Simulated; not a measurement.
Species: Po. Configuration: [Hg] 6p4 (the NIST ground configuration).

Calculated with a radial shooting solver on a logarithmic mesh with Libxc functionals: scalar-relativistic Kohn-Sham, Slater X-alpha with alpha = 0.667, spin-polarised, spherical densities, point nucleus; open shells are filled with parallel spins first (spin-orbit coupling, left out, can overturn this in heavy ions).

Energy parts (eV):
| part | energy |
|---|---|
| total | -603341.45 |
| kinetic | 687186.48 |
| electron-nucleus | -1510986.83 |
| Hartree | 230865.84 |
| exchange | -10406.93 |

Orbitals (lengths in bohr, moments of r in powers of bohr; r(max) is where P^2 peaks; r(90%) holds 90 % of the orbital's charge):
\begin{tabular}{lrrrr}
orbital & occ. & eigenvalue (eV) & r(90%) & r(max) \\ \hline
1s up & 1 & -93215.65 & 0.0285 & 0.009478 \\
1s down & 1 & -93215.62 & 0.0285 & 0.009478 \\
2s up & 1 & -16823.13 & 0.102 & 0.05526 \\
2s down & 1 & -16823.12 & 0.102 & 0.05526 \\
2p up & 3 & -14351.40 & 0.0975 & 0.04623 \\
2p down & 3 & -14351.38 & 0.0975 & 0.04623 \\
3s up & 1 & -4081.168 & 0.248 & 0.1559 \\
3s down & 1 & -4081.151 & 0.248 & 0.1559 \\
3p up & 3 & -3377.820 & 0.256 & 0.1566 \\
3p down & 3 & -3377.801 & 0.256 & 0.1566 \\
3d up & 5 & -2682.287 & 0.240 & 0.1275 \\
3d down & 5 & -2682.270 & 0.240 & 0.1275 \\
4s up & 1 & -946.9920 & 0.530 & 0.3496 \\
4s down & 1 & -946.9638 & 0.530 & 0.3496 \\
4p up & 3 & -716.6239 & 0.573 & 0.3698 \\
4p down & 3 & -716.5929 & 0.573 & 0.3698 \\
4d up & 5 & -456.9663 & 0.616 & 0.3750 \\
4d down & 5 & -456.9319 & 0.616 & 0.3750 \\
4f up & 7 & -171.7177 & 0.677 & 0.3342 \\
4f down & 7 & -171.6799 & 0.677 & 0.3342 \\
5s up & 1 & -170.5861 & 1.15 & 0.7522 \\
5s down & 1 & -170.5060 & 1.15 & 0.7522 \\
5p up & 3 & -104.7790 & 1.32 & 0.8389 \\
5p down & 3 & -104.6800 & 1.32 & 0.8389 \\
5d up & 5 & -32.0064 & 1.77 & 0.9992 \\
5d down & 5 & -31.7289 & 1.75 & 0.9981 \\
6s up & 1 & -16.5067 & 3.01 & 1.793 \\
6s down & 1 & -15.2935 & 2.98 & 1.775 \\
6p up & 3 & -5.3438 & 4.29 & 2.314 \\
6p down & 1 & -3.9241 & 4.45 & 2.294 \\
\end{tabular}

The highest occupied level is 6p down at -3.924 eV. Spin moment in Bohr magnetons: 2. The density falls to 0.001 e/bohr^3 at r = 4.77 bohr.

The calculation behind this took 0.33 s of wall time on one thread (processor not recorded).
